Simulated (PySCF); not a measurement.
Computed with TPSSh-D3(BJ)/def2-TZVP // r2SCAN-D4/def2-SVP (PySCF). Gas-phase values, no solvent. 

Reference species: [W(F)6] (neutral, multiplicity 1).

The HOMO–LUMO gap is 6.58 eV and the charge on the central atom (Mulliken) is 1.73 e. The coordination number comes out as 6.

Changed species: [W(F)3(CH3)3] (3 of 6 F replaced by CH3; the reference has 0 of 6 F replaced by CH3).

Task: What does the change do to the HOMO–LUMO gap, charge on the central atom (Mulliken) and coordination number?

Result: the HOMO–LUMO gap drops by 2.79 eV, to 3.79 eV; the charge on the central atom (Mulliken) falls by 0.37 e, to 1.36 e; the coordination number hardly moves.
